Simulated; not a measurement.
A set of 12 reactions (group exchange), with CCSD(T)/CBS values in kJ/mol:

```tsv
reaction	ΔE
`O[SiH](F)O[SiH2]F` + SiH₄ → `F[SiH2][SiH3]` + `O[SiH](O)F`	137.9
`FC(F)(F)C[O][GaH2]` + `C[SiH2]N` → `C[SiH](N)[GaH2]` + `OCC(F)(F)F`	69.2
`CCCS` + `CCCCOC` → `CCCCOCCCC` + H₂S	-12.3
`[OH][GaH][Br]` + `COC` → `CO[CH2][GaH][OH]` + HBr	159.8
`O[SiH2][O][AlH2]` + `B[SiH2]BO` → `B[SiH2][B](O)[AlH2]` + `O[SiH2]O`	207.3
`FC1([SeH])O[SiH2]1` + `CSC` → `CSC[SeH]` + `FC1O[SiH2]1`	0.2
`C[O][Al]([OH])[SiH3]` + `CBC=O` → `CBC(C)=O` + `[OH][Al]([OH])[SiH3]`	-98.0
`[AlH2][O][SiH2]Br` + `F[CH](F)[AlH2]` → `[AlH2][O][SiH2][AlH2]` + `FC(F)Br`	148.4
`[OH][AlH][CH2]N[SiH3]` + `CC` → `C[CH2][AlH][OH]` + `CN[SiH3]`	4.0
`C[SiH2][SiH2]F` + `[SiH3]C1(Cl)C=C1` → `C[SiH2][SiH](F)[SiH3]` + `ClC1C=C1`	-2.1
`C[CH2][Zn][SH]` + `N#CCCO` → `O[CH2][Zn][SH]` + `CCCC#N`	17.4
`C#CC(=C)SC` + `C#CC1CC1` → `C#CC1(C#C)CC1` + `C=CSC`	14.6
```

Program: an electronic-structure code. Geometries: PBE0-D4/def2-TZVP. ΔE: electronic, gas phase. CBS: MP2 limit from def2 TZ/QZ plus the TZ coupled-cluster correction, frozen cores. This one scheme is used for every species. Functionals use def2-TZVPP. For Br, Ga, Se outer-core shells are correlated without core-valence functions, which leaves a few kJ/mol of doubt a bond. Scalar relativity is left out up to krypton. One conformer a species, not always the lowest. Close contacts that the SMILES don't draw, and that count in the energies: Al···F 1.96 Å in `F[CH](F)[AlH2]`.

Give the mean, mean absolute and largest difference (level minus CCSD(T)/CBS, kJ/mol) for: PBE-D4, r2SCAN-D4, ωB97X-V, ωB97M-V, B2PLYP, PBE, PBE0, HF/def2-TZVPP, MP2/def2-TZVPP, CCSD(T)/def2-TZVPP, HF/def2-QZVPP, MP2/def2-QZVPP, HF/CBS(def2), MP2/CBS(def2). (Best estimate.)

Computed: 
```
             level   mean  mean absolute  largest
            PBE-D4  -10.1           13.3    -44.3
         r2SCAN-D4   -2.1            5.7    -19.4
           ωB97X-V   -0.1            3.2     -8.8
           ωB97M-V    1.1            1.5      3.0
            B2PLYP    2.2            3.8      8.4
               PBE   -9.9           13.0    -41.8
              PBE0   -6.5            9.6    -24.2
     HF/def2-TZVPP   10.5           14.3     49.2
    MP2/def2-TZVPP    3.7            4.6     12.8
CCSD(T)/def2-TZVPP    0.0            2.2     -9.7
     HF/def2-QZVPP   11.3           14.6     51.5
    MP2/def2-QZVPP    4.1            5.2     12.8
      HF/CBS(def2)   11.4           14.7     51.8
     MP2/CBS(def2)    3.8            5.1     11.4
```

The largest T1 diagnostic in the set is 0.020, for `B[SiH2][B](O)[AlH2]` (customary mark 0.02).

CCSD(T)/CBS is a level of theory with its own doubt, and the functionals carry their triple-zeta basis error, so these figures describe this set and don't rank the functionals.

Wall times of runs on species here (2 to 27 atoms): PBE-D4/def2-TZVPP single point (48 runs), 0.2 to 8.1 s each on 2 to 5 threads, plus one NVIDIA H100 GPU for 3 of the runs; B97M-V/def2-TZVPP single point (37 runs), 0.55 to 18 s each on 2 to 5 threads, plus one NVIDIA H100 GPU for 2 of the runs; MP2/def2-QZVPP single point (41 runs), 3.6 to 47 s each on 2 to 5 threads, plus one NVIDIA H100 GPU for 3 of the runs; PBE0-D4/def2-TZVP vibrational analysis (35 runs), 2.9 s to 7.7 min each on 2 to 4 threads. They ran on various AMD EPYC, Arm Neoverse and Intel Xeon processors (where recorded). Some hosts and some GPUs were shared, so the times are rough. The program was a development build.
